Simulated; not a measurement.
Consider the hydrogenolysis of a Ga–C bond: `[CH3][Ga]([OH])[OH]` + H₂ → `[OH][GaH][OH]` + CH₄.

Gas-phase electronic energies from the program, PBE0-D4/def2-TZVP geometries. CCSD(T)/CBS adds triple-zeta CCSD(T) − MP2 to the extrapolated MP2 energy (def2 sets, frozen cores). This one scheme is used for every species. For Ga outer-core shells are correlated without core-valence functions, which leaves a few kJ/mol of doubt a bond. Scalar relativity is left out up to krypton. Each species was taken in one conformer, which may not be the lowest.

```tsv
species	CCSD(T)/CBS(def2) energy (Eh)
`[CH3][Ga]([OH])[OH]`	-2115.42841
H₂	-1.17544
`[OH][GaH][OH]`	-2076.15156
CH₄	-40.46206
```

Work out ΔE.

ΔE = (-2076.15156) + (-40.46206) − (-2115.42841) − (-1.17544) = -0.00977 Eh = -6.1 kcal/mol.

Largest T1 diagnostic among the species: 0.015.

From BLYP to BHLYP (50 % exact exchange), in def2-TZVPP and without D4, ΔE moves by −1.3 kcal/mol. At CCSD(T), def2-SVP lies −4.0 kcal/mol from the extrapolated value and def2-TZVPP −1.1 kcal/mol. Leaving LDA and LC-ωPBE aside and taking each functional with its dispersion term where it has one, the values, not all of them listed here, spread over 4.5 kcal/mol, from B97M-V to revPBE-D4.

Wall-clock times of runs on species here (2 to 9 atoms): revPBE-D4/def2-TZVPP single point (4 runs), 0.1 to 1.1 s each; PBE0-D4/def2-TZVP vibrational analysis (4 runs), 0.15 to 69 s each. They ran on 2 to 4 threads of Arm Neoverse V1 or Intel Xeon Platinum 8488C (where recorded). Some hosts were shared with other jobs. The program was a development build.
